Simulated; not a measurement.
Harmonic frequencies (cm⁻¹) at PBE0-D4/def2-TZVP from the program: 85, 222, 265, 336, 437, 531, 631, 684, 710, 805, 810, 832, 987, 1062, 1198, 1434, 1749, 2284, 3155, 3256, 3632.

Task: Which molecule is it?
A. `C=N[BH][AlH][NH2]`
B. `N=C(O)[SiH3]`
C. `C=C1N[SiH]1Cl`
D. `OB1CC1`

Result: C.

Wall times of runs on species here: PBE0-D4/def2-TZVP vibrational analysis (4 runs), 37 s to 2.3 min each. They ran on 2 to 4 threads of AMD EPYC 9B45 or Intel Xeon 6975P-C (where recorded). Some shared hosts; development build.
